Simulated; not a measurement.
Reactions of `CBOC`.

Calculated with an electronic-structure code (gas phase, PBE0-D4/def2-TZVP geometries, no zero-point term in ΔE). CCSD(T)/CBS adds triple-zeta CCSD(T) − MP2 to the extrapolated MP2 energy (def2 sets, frozen cores). This one scheme is used for every species. Functionals use def2-TZVPP. B3LYP here is the variant with VWN-RPA as its local correlation; programs differ in this. No spin–orbit coupling; open shells (•) take unrestricted orbitals. For Br outer-core shells are correlated without core-valence functions, which leaves a few kJ/mol of doubt a bond. Scalar relativity is left out up to krypton. Each species was taken in one conformer, which may not be the lowest. Close contacts that the SMILES don't draw, and that count in the energies: S···B 2.17 Å in `CBC(F)S`.

```csv
reaction,r2SCAN-D4 (eV),B3LYP-D4 (eV),HF/CBS(def2) (eV),ωB97M-V (eV),CCSD(T)/CBS(def2) (eV)
`CBOC` + `FCS` → `CBC(F)S` + CH₃OH,1.36,1.48,1.83,1.43,1.43
`CBOC` + H₂O → `COBO` + CH₄,-1.41,-1.41,-1.51,-1.39,-1.33
`CBOC` → `BC` + `C=O`,2.79,2.65,2.41,2.73,2.71
`CBOC` + HBr → `COBBr` + CH₄,-0.87,-0.84,-0.86,-0.83,-0.86
`CBOC` + `CCO` → `CBOCC` + CH₃OH,0.00,-0.01,-0.01,0.00,-0.01
`CBOC` → `[BH]OC`• + `[CH3]`•,4.46,4.61,3.51,4.87,4.79
`CBOC` + CH₃NH₂ → `CBNC` + CH₃OH,0.02,0.02,0.11,0.02,0.01
`CBOC` + `[OH][Al]([F])[Cl]` → `C[O][Al]([F])[Cl]` + `CBO`,0.09,0.08,0.05,0.09,0.10
`CBOC` + H₂S → `COBS` + CH₄,-0.78,-0.75,-0.69,-0.71,-0.73
`CBOC` + HCl → `COBCl` + CH₄,-0.98,-0.96,-0.99,-0.94,-0.93
```

Largest T1 diagnostic: 0.015, for `[BH]OC`•.

Wall-clock times of runs on species here (2 to 14 atoms): PBE0-D4/def2-TZVPP single point (24 runs), 0.2 to 4.7 s each; r2SCAN-D4/def2-TZVPP single point (24 runs), 0.45 to 8 s each; PBE0-D4/def2-TZVP relaxation (24 runs), 0.6 to 38 s each; PBE0-D4/def2-TZVP vibrational analysis (23 runs), 0.8 s to 5 min each. They ran on 2 to 4 threads of various AMD EPYC and Arm Neoverse processors (where recorded). Some hosts were shared, so the times are rough. The program was a development build.
